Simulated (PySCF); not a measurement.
SMILES N#CC=C=C(C#C)C#N, C7H2N2

Molfile (atoms numbered from 1):
```
C7H2N2
     RDKit          3D

 11 10  0  0  0  0  0  0  0  0999 V2000
    2.5940    1.3167    0.5180 C   0  0  0  0  0  0  0  0  0  0  0  0
    1.7387    0.5302    0.1781 C   0  0  0  0  0  0  0  0  0  0  0  0
    0.7451   -0.4184   -0.2215 C   0  0  0  0  0  0  0  0  0  0  0  0
   -0.5136   -0.0703   -0.4450 C   0  0  0  0  0  0  0  0  0  0  0  0
   -1.7539    0.2807   -0.6816 C   0  0  0  0  0  0  0  0  0  0  0  0
   -2.7690    0.2898    0.3247 C   0  0  0  0  0  0  0  0  0  0  0  0
   -3.6105    0.3092    1.1209 N   0  0  0  0  0  0  0  0  0  0  0  0
    1.1362   -1.7951   -0.3863 C   0  0  0  0  0  0  0  0  0  0  0  0
    1.4608   -2.8985   -0.5209 N   0  0  0  0  0  0  0  0  0  0  0  0
    3.3505    2.0188    0.8205 H   0  0  0  0  0  0  0  0  0  0  0  0
   -2.0502    0.5880   -1.6946 H   0  0  0  0  0  0  0  0  0  0  0  0
  1  2  3  0
  2  3  1  0
  3  4  2  0
  4  5  2  0
  5  6  1  0
  6  7  3  0
  3  8  1  0
  8  9  3  0
  1 10  1  0
  5 11  1  0
M  END
```

Theory: PySCF, quadratic response CAM-B3LYP/aug-cc-pVDZ first hyperpolarisability, Taylor convention, gas phase. Geometry: PBE0-D3(BJ)/def2-SVP.

Task: Give the tensor of the static β(0;0,0) in the axes of these coordinates.

Result: In au, Taylor convention; rows are the first index (the induced dipole):
```
       xx     yy     zz     xy     xz     yz
x  +113.8  -12.5   +0.9   +8.1  +29.2   +3.4
y    +8.1  -11.2  -14.6  -12.5   +3.4  +10.4
z   +29.2  +10.4   -1.6   +3.4   +0.9  -14.6
```
Norm of βᵢ = ⅓ Σⱼ (βᵢⱼⱼ + βⱼᵢⱼ + βⱼⱼᵢ): 110.4 au, hyper-Rayleigh value 50.8 au.

Run time: the PySCF run behind this (11 atoms in its input) took 42 s of wall time on one thread of Arm Neoverse V1, with a peak memory of 0.87 GiB. The host was shared, so the time is rough.
